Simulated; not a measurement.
All-electron atom: the nobelium ion No+ in [Rn] 5f13 7s2 (not the ground configuration). Calculated with a radial shooting solver on a logarithmic mesh with Libxc functionals: Dirac Kohn-Sham, PBEsol, spin-unpolarised, spherical densities, finite nucleus; open shells are shared between the two j in proportion to 2j + 1; Fermi nuclear charge, rms radius 5.9 fm (estimated from 0.836 A^(1/3) + 0.57 fm).

Normalised radial functions P(r) = r R(r) (large component), r in bohr:

| r | 5d5/2 | 6p1/2 | 5f7/2 |
|---|---|---|---|
| 0.0006727 | 0.0000 | 0.0150 | 0.0000 |
| 0.0009263 | 0.0000 | 0.0196 | 0.0000 |
| 0.001266 | 0.0001 | 0.0254 | 0.0000 |
| 0.001743 | 0.0001 | 0.0334 | 0.0000 |
| 0.002381 | 0.0003 | 0.0439 | 0.0000 |
| 0.003279 | 0.0007 | 0.0586 | 0.0000 |
| 0.004479 | 0.0018 | 0.0778 | 0.0000 |
| 0.006169 | 0.0043 | 0.1036 | 0.0000 |
| 0.008427 | 0.0098 | 0.1346 | 0.0001 |
| 0.01161 | 0.0223 | 0.1692 | 0.0004 |
| 0.01586 | 0.0480 | 0.1969 | 0.0012 |
| 0.02183 | 0.0999 | 0.2002 | 0.0037 |
| 0.02983 | 0.1896 | 0.1523 | 0.0106 |
| 0.04075 | 0.3254 | 0.0327 | 0.0282 |
| 0.05612 | 0.4860 | -0.1450 | 0.0709 |
| 0.07667 | 0.5675 | -0.2722 | 0.1560 |
| 0.1056 | 0.4062 | -0.1944 | 0.3022 |
| 0.1442 | -0.0787 | 0.1187 | 0.4750 |
| 0.1986 | -0.6592 | 0.3812 | 0.5693 |
| 0.2714 | -0.7216 | 0.1677 | 0.4133 |
| 0.3737 | 0.0513 | -0.3924 | -0.0712 |
| 0.5105 | 1.0451 | -0.5033 | -0.6679 |
| 0.7031 | 1.3659 | 0.1661 | -1.0385 |
| 0.9605 | 0.9223 | 0.8845 | -1.0001 |
| 1.323 | 0.3593 | 0.9944 | -0.7103 |
| 1.807 | 0.0829 | 0.6230 | -0.4038 |
| 2.469 | 0.0100 | 0.2395 | -0.1852 |
| 3.4 | 0.0005 | 0.0517 | -0.0650 |
| 4.645 | 0.0000 | 0.0058 | -0.0166 |
| 6.396 | 0.0000 | 0.0002 | -0.0025 |
| 8.738 | 0.0000 | 0.0000 | -0.0002 |

5d5/2: eigenvalue -153.34 eV, 2 radial nodes at r = 0.138, 0.368 bohr, <r> = 0.727 bohr, 90 % of the charge inside 1.06 bohr. 6p1/2: eigenvalue -50.937 eV, 4 radial nodes at r = 0.0434, 0.130, 0.300, 0.661 bohr, <r> = 1.33 bohr, 90 % of the charge inside 1.91 bohr. 5f7/2: eigenvalue -17.797 eV, 1 radial node at r = 0.360 bohr, <r> = 1.04 bohr, 90 % of the charge inside 1.65 bohr.

Timing: the calculation behind this needed 0.17 s on one thread (processor not recorded).
